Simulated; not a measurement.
Born–Oppenheimer molecular dynamics of CH9BN2O (14 atoms, charge 0, multiplicity 1). It starts at the highest image of a converged band. Of that band: The profile has 2 maxima (images 5, 7) with wells between them (image 6): this band takes more than one step, which may be the mechanism or a detour left from its start path. Neighbouring images differ by up to 2.6 eV, so the band resolves the path poorly. A vibrational analysis at the climbing image gives one clearly imaginary mode, 1257i cm⁻¹: a first-order saddle point.

Theory: RKS revPBE-D4/6-31G*.

* ensemble: NVE (velocity Verlet)
* time step: 0.5 fs
* steps asked: 200
* starting velocities drawn for: 300 K
* seed: 2246

First frame:

```xyz
14
Properties=species:S:1:pos:R:3
B 0.031 -0.694 -0.030
C -0.311 0.220 1.811
H -1.195 0.029 2.454
H 0.548 0.451 2.471
H -0.531 1.148 1.254
N 1.215 -0.154 -0.684
H 1.078 0.770 -1.097
H 2.086 -0.154 -0.152
O -1.192 -0.574 -0.728
H -1.935 -0.610 -0.100
N 0.303 -2.104 0.703
H -0.390 -2.828 0.488
H 1.254 -2.481 0.627
H 0.029 -1.231 1.536
```

(1) How far do the bonds stretch over the last three quarters of this one trajectory? (Pairs bonded in most of those frames.)

## Answers

(1) 
| bond | mean (Å) | spread (Å) | shortest | longest |
| --- | --- | --- | --- | --- |
| B1–N6 | 1.440 | 0.020 | 1.41 | 1.48 |
| B1–O9 | 1.411 | 0.023 | 1.37 | 1.45 |
| B1–N11 | 1.468 | 0.049 | 1.39 | 1.57 |
| C2–H3 | 1.115 | 0.062 | 1.01 | 1.21 |
| C2–H4 | 1.104 | 0.027 | 1.05 | 1.16 |
| C2–H5 | 1.101 | 0.013 | 1.08 | 1.13 |
| C2–H14 | 1.115 | 0.067 | 1.00 | 1.22 |
| N6–H7 | 1.019 | 0.014 | 1.00 | 1.05 |
| N6–H8 | 1.017 | 0.016 | 0.99 | 1.04 |
| O9–H10 | 0.978 | 0.025 | 0.94 | 1.02 |
| N11–H12 | 1.028 | 0.037 | 0.97 | 1.09 |
| N11–H13 | 1.030 | 0.046 | 0.96 | 1.10 |

Mean temperature of the second half: 1562 K. The conserved energy stayed within 0.58 meV per atom of its start (net change -0.036 meV per atom), so the integration is sound. The kinetic energy rose, since the run started high on the potential surface and went downhill. It ends in pieces (BH5N2O + CH4), so much of that is their flight and rotation, not heat. A run of 0.1 ps of so small a system gives no equilibrium averages. The orbitals stay closed-shell, which can raise the energy where a bond breaks towards radicals; this wasn't checked here.

Run time: 4.5 min on 2 threads of Intel(R) Xeon(R) Platinum 8488C (Sapphire Rapids), on a shared host, peak memory 0.16 GiB.
